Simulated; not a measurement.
The same redistribution along the group B, Al, Ga, In.

Program: an electronic-structure code. Geometries: PBE0-D4/def2-TZVP. ΔE: electronic, gas phase. CBS: MP2 limit from def2 TZ/QZ plus the TZ coupled-cluster correction, frozen cores. Functionals use def2-TZVPP. def2 core potentials past Kr. For Ga, In outer-core shells are correlated without core-valence functions, which leaves a few kJ/mol of doubt a bond. Scalar relativity is left out up to krypton. One conformer a species, not always the lowest.

```csv
reaction,PBE-D4 (kJ/mol),CCSD(T)/CBS(def2) (kJ/mol)
`[SiH3]OB(Cl)Cl` + `CN[SiH2]C=O` → `CNB(Cl)Cl` + `O=C[SiH2]O[SiH3]`,-59,-64
`[SiH3][O][Al]([Cl])[Cl]` + `CN[SiH2]C=O` → `C[NH][Al]([Cl])[Cl]` + `O=C[SiH2]O[SiH3]`,0,1
`[SiH3][O][Ga]([Cl])[Cl]` + `CN[SiH2]C=O` → `C[NH][Ga]([Cl])[Cl]` + `O=C[SiH2]O[SiH3]`,-37,-44
`[SiH3][O][In]([Cl])[Cl]` + `CN[SiH2]C=O` → `C[NH][In]([Cl])[Cl]` + `O=C[SiH2]O[SiH3]`,-32,-36
```

Largest T1 diagnostic: 0.014, for `O=C[SiH2]O[SiH3]`.

Wall times of runs on species here: CCSD(T)/def2-TZVPP single point (10 runs), 2.5 s to 3.8 min each. They ran on 2 to 4 threads of various AMD EPYC and Arm Neoverse processors, plus one NVIDIA H100 GPU for one of the runs. Shared hosts and GPUs; development build.
